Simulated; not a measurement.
The numbers below are computed, except where a source is named.
The protactinium ion Pa84+, 7 electrons, occupied as [He] 2s2 2p3. Level of theory: Dirac Kohn-Sham, PBE, spin-unpolarised, spherical densities, point nucleus; open shells are shared between the two j in proportion to 2j + 1 (a radial shooting solver on a logarithmic mesh with Libxc functionals).

Unscreened Slater integrals over Kohn-Sham orbitals (cm^-1). Large and small components are both included. Empty in this configuration: 3s1/2.

| integral | value |
|---|---|
| F0(2p3/2,2p3/2) | 3652900 |
| F2(2p3/2,2p3/2) | 1740400 |
| F0(2p3/2,2p1/2) | 3981500 |
| G2(2p3/2,2p1/2) | 1646200 |
| F0(2p3/2,2s1/2) | 3576300 |
| G1(2p3/2,2s1/2) | 2019200 |
| F0(2p3/2,1s1/2) | 4973100 |
| G1(2p3/2,1s1/2) | 816950 |
| F0(2p3/2,3s1/2) | 1903400 |
| G1(2p3/2,3s1/2) | 202020 |
| F0(2p1/2,2p1/2) | 4458200 |
| F0(2p1/2,2s1/2) | 3896600 |
| G1(2p1/2,2s1/2) | 1912700 |
| F0(2p1/2,1s1/2) | 6261200 |
| G1(2p1/2,1s1/2) | 1004900 |
| F0(2p1/2,3s1/2) | 1977400 |
| G1(2p1/2,3s1/2) | 207890 |
| F0(2s1/2,2s1/2) | 3567800 |
| F0(2s1/2,1s1/2) | 5246500 |
| G0(2s1/2,1s1/2) | 703230 |
| F0(2s1/2,3s1/2) | 1903800 |
| G0(2s1/2,3s1/2) | 196460 |
| F0(1s1/2,1s1/2) | 1.5241e+07 |
| F0(1s1/2,3s1/2) | 2327200 |
| G0(1s1/2,3s1/2) | 174170 |
| F0(3s1/2,3s1/2) | 1467300 |

Timing: the run behind this took 0.04 s (wall time) on one thread (processor not recorded).
